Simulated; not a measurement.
Candidate structures and what became of them. CH9NSi2. Multiplicity 1 throughout.

Calculation: PBE/def2-TZVP, restricted as run.

|  | start | first stationary point | final structure | point group | ΔE (kcal/mol) |
|---|---|---|---|---|---|
| A | NC([SiH3])[SiH3] | minimum | same bonds | C1 | 45.1 |
| B | N[SiH2]C[SiH3] | minimum | same bonds | C1 | 11.1 |
| C | CN[SiH2][SiH3] | minimum | same bonds | C1 | 28.5 |
| D | C[SiH2][SiH2]N | minimum | same bonds | C1 | 11.5 |
| E | CN([SiH3])[SiH3] | minimum | same bonds | Cs | 20.2 |
| F | C[Si@H](N)[SiH3] | minimum | same bonds | C1 | 9.4 |
| G | C[SiH2]N[SiH3] | very flat minimum | same bonds | C1 | 0.0 |

ΔE is the electronic energy of the final structure above the lowest one found. Bonds are judged by distance (1.2 times the sum of covalent radii, 1.32 for bridging hydrogen, 1.5 where pieces are held stiffly; atoms across a flat four-ring of two O, N, S or halogen bridges, and doubly bridged s-block atoms, are not joined). These are local relaxations, not a global search. Each isomer stands in the conformation that its start led to.
